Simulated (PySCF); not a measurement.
C2H10N2Si2. Atoms are numbered in the order given.

```xyz
16

C      0.5344    -1.0918     1.7045
C     -0.0239    -0.3257     0.5272
N      0.6455     0.1238    -0.4611
Si     2.3344     0.1025    -0.9216
Si    -1.9178     0.0071     0.4619
N     -2.0927     1.1315    -0.8279
H      0.0086    -2.0567     1.8079
H      0.3408    -0.5323     2.6357
H      1.6145    -1.2798     1.6179
H      2.7659     1.5225    -1.0470
H      2.4091    -0.5547    -2.2563
H      3.2898    -0.5981    -0.0020
H     -2.3746     0.5342     1.7848
H     -2.6072    -1.3151     0.2861
H     -1.2594     1.1923    -1.4132
H     -2.9521     1.2725    -1.3456
```
Charge 0, spin multiplicity 1.

The structure is a stationary point at B3LYP-D3(BJ)/def2-SVP. The structure was generated by enumeration; whether it is a known compound was not checked. Other conformers were not sampled.

All values below come from r2SCAN/def2-TZVP (PySCF).

ESP charges are fitted to the potential on shells at 1.4 to 2.0 van der Waals radii. Atomic charges (e):

```json
[
 {"atom": "C1", "IAO": "-0.46", "Löwdin": "…", "ESP fit": "-0.53", "meta-Löwdin": "-0.37"},
 {"atom": "C2", "IAO": "-0.03", "Löwdin": "-0.35", "ESP fit": "0.35", "meta-Löwdin": "0.00"},
 {"atom": "N3", "IAO": "-0.56", "Löwdin": "…", "ESP fit": "-0.39", "meta-Löwdin": "-0.49"},
 {"atom": "Si4", "IAO": "0.74", "Löwdin": "0.20", "ESP fit": "0.32", "meta-Löwdin": "0.58"},
 {"atom": "Si5", "IAO": "0.89", "Löwdin": "0.23", "ESP fit": "0.49", "meta-Löwdin": "0.72"},
 {"atom": "N6", "IAO": "-0.87", "Löwdin": "…", "ESP fit": "-0.94", "meta-Löwdin": "-0.75"},
 {"atom": "H7", "IAO": "0.16", "Löwdin": "…", "ESP fit": "0.14", "meta-Löwdin": "0.13"},
 {"atom": "H8", "IAO": "0.17", "Löwdin": "…", "ESP fit": "0.15", "meta-Löwdin": "0.14"},
 {"atom": "H9", "IAO": "0.15", "Löwdin": "…", "ESP fit": "0.17", "meta-Löwdin": "0.13"},
 {"atom": "H10", "IAO": "-0.13", "Löwdin": "-0.04", "ESP fit": "-0.06", "meta-Löwdin": "-0.10"},
 {"atom": "H11", "IAO": "-0.13", "Löwdin": "-0.04", "ESP fit": "-0.07", "meta-Löwdin": "-0.10"},
 {"atom": "H12", "IAO": "-0.16", "Löwdin": "-0.06", "ESP fit": "-0.09", "meta-Löwdin": "-0.13"},
 {"atom": "H13", "IAO": "-0.16", "Löwdin": "-0.04", "ESP fit": "-0.11", "meta-Löwdin": "-0.13"},
 {"atom": "H14", "IAO": "-0.16", "Löwdin": "-0.05", "ESP fit": "-0.14", "meta-Löwdin": "-0.13"},
 {"atom": "H15", "IAO": "0.28", "Löwdin": "…", "ESP fit": "0.31", "meta-Löwdin": "0.25"},
 {"atom": "H16", "IAO": "0.27", "Löwdin": "…", "ESP fit": "0.41", "meta-Löwdin": "0.24"}
]
```

**Question.** Complete the blanks. (Estimate from the structure and the level; the computed values follow.)

**Answer.** 
- C1, Löwdin: -0.29
- N3, Löwdin: -0.01
- N6, Löwdin: -0.27
- H7, Löwdin: 0.14
- H8, Löwdin: 0.14
- H9, Löwdin: 0.13
- H15, Löwdin: 0.17
- H16, Löwdin: 0.15

Computed Mayer and Wiberg (Löwdin basis) orders of the bonds:
```csv
bond,Mayer,Wiberg
C1–C2,0.93,1.30
C2–N3,1.75,2.22
N3–Si4,1.14,1.38
C2–Si5,0.95,0.98
Si5–N6,1.19,1.57
C1–H7,0.95,0.88
C1–H8,0.95,0.88
C1–H9,0.96,0.89
Si4–H10,0.94,0.95
Si4–H11,0.94,0.95
Si4–H12,0.91,0.95
Si5–H13,0.92,0.92
Si5–H14,0.91,0.92
N6–H15,0.88,0.92
N6–H16,0.92,0.96
```
